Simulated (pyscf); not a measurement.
## Hydrogen shift: O=CH–O⁻ (SMILES O=C[O-]) → O=C⁻–OH (SMILES O=[C-]O)

Gas phase, singlet surface, charge -1. Bonds broken: H2–C3. Bonds formed: O1–H2. Single points on ωB97X-D3(BJ)/def2-SVPD structures (PySCF, gas phase). Correlated levels are frozen-core, on RHF or UHF. ΔMP2 is the change of the MP2 total energy from the triple- to the quadruple-zeta basis.

Transition state (Å):

```xyz
4

O      0.6314     1.0825     0.5070
H      1.3423     0.7775    -0.4246
C      0.1724     0.2594    -0.4871
O     -0.9589    -0.2085    -0.4962
```

One imaginary mode, 1941i cm⁻¹; descent along it reached the two sides named, in the forms told below.

| bond | change | reactant side (Å) | saddle | product side |
|---|---|---|---|---|
| H2–C3 | breaks | 1.142 | 1.281 | 1.927 |
| O1–H2 | forms | 2.019 | 1.211 | 0.962 |

Electronic energies relative to the reactant's lowest minimum found (kcal/mol):

```json
[
 {"level": "ωB97X-D3(BJ)/def2-TZVPD", "barrier": "69.7", "reaction energy": "+37.2", "reverse barrier": "32.5"},
 {"level": "PBE/def2-TZVPD", "barrier": "62.1", "reaction energy": "+36.8", "reverse barrier": "25.3"},
 {"level": "r²SCAN/def2-TZVPD", "barrier": "66.7", "reaction energy": "+38.3", "reverse barrier": "28.4"},
 {"level": "B3LYP-D3(BJ)/def2-TZVPD", "barrier": "68.5", "reaction energy": "+37.2", "reverse barrier": "31.3"},
 {"level": "PBE0-D3(BJ)/def2-TZVPD", "barrier": "68.0", "reaction energy": "+38.4", "reverse barrier": "29.7"},
 {"level": "M06-2X/def2-TZVPD", "barrier": "68.7", "reaction energy": "+35.8", "reverse barrier": "32.9"},
 {"level": "ωB97M-D3(BJ)/def2-TZVPD", "barrier": "67.5", "reaction energy": "+35.0", "reverse barrier": "32.5"},
 {"level": "HF/def2-TZVPD", "barrier": "84.3", "reaction energy": "+38.0", "reverse barrier": "46.3"},
 {"level": "MP2/def2-QZVPPD", "barrier": "65.7", "reaction energy": "+37.6", "reverse barrier": "28.1"},
 {"level": "CCSD/def2-TZVPPD", "barrier": "70.5", "reaction energy": "+35.2", "reverse barrier": "35.2"},
 {"level": "CCSD(T)/def2-TZVPPD", "barrier": "67.2", "reaction energy": "+34.7", "reverse barrier": "32.5"},
 {"level": "CCSD(T)/def2-TZVPPD + ΔMP2(QZVPPD)", "barrier": "67.3", "reaction energy": "+34.7", "reverse barrier": "32.5"}
]
```

With CCSD(T)/def2-TZVPPD + ΔMP2(QZVPPD) energies and thermal terms (ideal gas, 1 atm, RRHO with modes under 100 cm⁻¹ raised to 100, one conformer, R ln 2 for chiral ones without a mode under 150 cm⁻¹), in kcal/mol:

| T (K) | ΔH‡ | ΔG‡ | ΔH | ΔG |
|---|---|---|---|---|
| 298 | 63.7 | 63.2 | +34.2 | +33.5 |
| 600 | 63.9 | 62.5 | +34.7 | +32.6 |
| 900 | 63.8 | 61.8 | +35.0 | +31.5 |
| 1200 | 63.6 | 61.1 | +35.1 | +30.3 |

On the product side the descent ends in a point that may be a rotor saddle (no frequency run), 1.5 kcal/mol over the lowest minimum found and 31.0 kcal/mol under the saddle at ωB97X-D3(BJ)/def2-TZVPD. One saddle was located; it need not be the lowest between these sides. The CCSD(T) − MP2 part came from the unnamed code, without density fitting, on the same reference.
